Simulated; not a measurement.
A set of 12 reactions (group exchange), with CCSD(T)/CBS values in kJ/mol:

```json
{"reaction": "`B/C=C/B` + `CBCF` → `BC(F)BC` + `BC=C`", "ΔE": "-6.3"}
{"reaction": "`[F][Ge]([Cl])([Cl])[Cl]` + CH₄ → `[CH3][Ge]([Cl])([Cl])[Cl]` + H–F", "ΔE": "41.6"}
{"reaction": "`[SiH3][O][Al]([Cl])[Cl]` + `[Cl][SbH2]` → `[SiH3][SbH][Cl]` + `[OH][Al]([Cl])[Cl]`", "ΔE": "70.8"}
{"reaction": "`C[S][Cd][OH]` + `COC(C)(C)C` → `C[O][Cd][OH]` + `CSC(C)(C)C`", "ΔE": "63.6"}
{"reaction": "`B[SiH2]C#N` + `CBr` → `B[SiH2]Br` + `CC#N`", "ΔE": "-102.2"}
{"reaction": "`NC[TeH]` + `C#CN` → `NC#C[TeH]` + CH₃NH₂", "ΔE": "-16.9"}
{"reaction": "`FC(F)(F)CC(Cl)Cl` + `Cc1ccccc1` → `FC(F)(F)Cc1ccccc1` + `CC(Cl)Cl`", "ΔE": "-20.2"}
{"reaction": "`CN(C)B(F)F` + `C[O][InH][Cl]` → `C[O][In]([CH3])[Cl]` + `CNB(F)F`", "ΔE": "-60.2"}
{"reaction": "`F[CH2][GeH2][SH]` + `N[SiH3]` → `N[SiH2][GeH2][SH]` + `CF`", "ΔE": "-41.5"}
{"reaction": "`[CH3][Al]([Cl])[GaH2]` + `C[SiH](C)C` → `C[Si](C)(C)[GaH2]` + `[CH3][AlH][Cl]`", "ΔE": "21.1"}
{"reaction": "`[SiH3]OCCCl` + `C[Si](C)(O)O` → `C[Si](O)(O)[SiH3]` + `COCCCl`", "ΔE": "193.5"}
{"reaction": "`CN[SiH](C)F` + `CCCO` → `CN[SiH](C)O` + `CCCF`", "ΔE": "42.5"}
```

Calculated with an electronic-structure code (gas phase, PBE0-D4/def2-TZVP geometries, no zero-point term in ΔE). CCSD(T)/CBS is the MP2 limit (def2-TZVPP, def2-QZVPP) plus CCSD(T) − MP2 in def2-TZVPP, frozen cores. This one scheme is used for every species. Functionals use def2-TZVPP. B3LYP here is the variant with VWN-RPA as its local correlation; programs differ in this. Elements past krypton have def2 core potentials. For Br, Cd, Ga, Ge, In, Sb, Te outer-core shells are correlated without core-valence functions, which leaves a few kJ/mol of doubt a bond. Scalar relativity is left out up to krypton. Each species was taken in one conformer, which may not be the lowest.

Problem. Give the mean, mean absolute and largest difference (level minus CCSD(T)/CBS, kJ/mol) for: PBE0-D4, ωB97X-V, ωB97M-V, PBE, r2SCAN, PBE0, B3LYP, SCS-MP2/def2-TZVPP, CCSD/def2-TZVPP, HF/def2-QZVPP, MP2/def2-QZVPP, SCS-MP2/def2-QZVPP, HF/CBS(def2), CCSD/CBS(def2). (Best estimate.)

Solution. Computed: 
| level | mean | mean absolute | largest |
| --- | --- | --- | --- |
| PBE0-D4 | -3.5 | 6.2 | -18.8 |
| ωB97X-V | 1.0 | 4.8 | 13.9 |
| ωB97M-V | 1.6 | 3.9 | 10.6 |
| PBE | -4.1 | 7.5 | -28.8 |
| r2SCAN | -0.3 | 4.9 | 17.6 |
| PBE0 | -2.3 | 6.5 | -18.2 |
| B3LYP | 2.3 | 5.2 | 19.5 |
| SCS-MP2/def2-TZVPP | 2.6 | 4.9 | 13.1 |
| CCSD/def2-TZVPP | 2.3 | 3.2 | 11.3 |
| HF/def2-QZVPP | 9.6 | 12.6 | 36.3 |
| MP2/def2-QZVPP | -0.3 | 3.5 | 12.8 |
| SCS-MP2/def2-QZVPP | 2.2 | 4.2 | 10.2 |
| HF/CBS(def2) | 9.6 | 12.6 | 36.6 |
| CCSD/CBS(def2) | 1.1 | 1.5 | 4.6 |

The largest T1 diagnostic in the set is 0.017, for `C[O][Cd][OH]` (customary mark 0.02).

CCSD(T)/CBS is a level of theory with its own doubt, and the functionals carry their triple-zeta basis error, so these figures describe this set and don't rank the functionals.

Wall-clock times of runs on species here (2 to 18 atoms): PBE0-D4/def2-TZVPP single point (48 runs), 0.15 to 7.5 s each on 2 to 4 threads, plus one NVIDIA H100 GPU for 7 of the runs; wB97M-V/def2-TZVPP single point (48 runs), 0.55 to 19 s each on 2 to 4 threads, plus one NVIDIA H100 GPU for 7 of the runs; PBE0-D4/def2-TZVP relaxation (48 runs), 0.76 s to 2.4 min each on 2 to 4 threads, plus one NVIDIA H100 GPU for 9 of the runs; PBE0-D4/def2-TZVP vibrational analysis (38 runs), 1.2 s to 4.1 min each on 2 to 4 threads, plus one NVIDIA H100 GPU for 4 of the runs. They ran on various AMD EPYC, Arm Neoverse and Intel Xeon processors (where recorded). Some hosts and some GPUs were shared, so the times are rough. The program was a development build.
